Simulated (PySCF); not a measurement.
**Building multiplets from coupling constants**

Bonds: B1-N2 1.660 Å, B1-F13 1.371 Å, B1-F14 1.369 Å, B1-F15 1.369 Å, N2-C3 1.335 Å, N2-C7 1.337 Å, C3-C4 1.389 Å, C4-C5 1.393 Å, C5-C6 1.394 Å, C6-C7 1.387 Å. C3 carries H8; C4 carries H9; C5 carries H10; C6 carries H11; C7 carries H12.

How the numbers were obtained: GIAO B3LYP/pcSseg-1 shieldings, PBE0-D3(BJ)/def2-SVP structure, spin–spin couplings from B3LYP/pcJ-1 (spin–dipole term only in couplings to heteroatoms), in PySCF 2.14.0 with density-fitted response routines (one averaged value for each set of equivalent atoms, one computed conformer, no relativistic terms, in vacuum).

Referencing at the same level of theory: ¹³C, ¹H vs TMS.

Spectrometer: 600 MHz for ¹H. First-order analysis; couplings under 1 Hz (under 4 Hz in carbon signals) are ignored, and nearly equal couplings are merged; the smaller ones broaden or split the lines further.

**Question.** What pattern does C3/C7 show in the proton-coupled ¹³C spectrum?

**Answer.** A doublet of triplets of doublets at δ 151.2: 198.8 Hz to H8/H12 (1 × ¹H, 1 bond away), 7.8 Hz to H8/H12 and H10 (2 × ¹H, 3 bonds away), 5.0 Hz to H9/H11 (1 × ¹H, 2 bonds away). Lines in Hz from the centre (relative intensity): +109.7 (1), +104.7 (1), +101.9 (2), +96.9 (2), +94.1 (1), +89.1 (1), -89.1 (1), -94.1 (1), -96.9 (2), -101.9 (2), -104.7 (1), -109.7 (1). The outer lines are 219.4 Hz apart, the sum of the couplings kept, or 1.454 ppm at this field.

**Question.** What pattern does H10 show (¹H)?

**Answer.** A triplet of triplets at δ 7.93: 8.5 Hz to H9/H11 (2 × ¹H, 3 bonds away), 1.4 Hz to H8/H12 (2 × ¹H, 4 bonds away). Lines in Hz from the centre (relative intensity): +9.9 (1), +8.5 (2), +7.1 (1), +1.4 (2), +0.0 (4), -1.4 (2), -7.1 (1), -8.5 (2), -9.9 (1). The outer lines are 19.8 Hz apart, the sum of the couplings kept, or 0.033 ppm at this field.

Unscaled 3J(H,H) at this level run about 10 % above measured values. The averaged F atoms aren't alike in the static structure (σ from 323 to 349 ppm); the average presumes fast exchange among these sites.

Wall times with 15 atoms in the input: B3LYP/pcSseg-1 NMR shielding, 27 s; B3LYP/pcJ-1 indirect spin-spin coupling, 1.9 min. They ran on one thread of Arm Neoverse V2. Each time covers all that its run computed. The hosts were shared with other jobs.
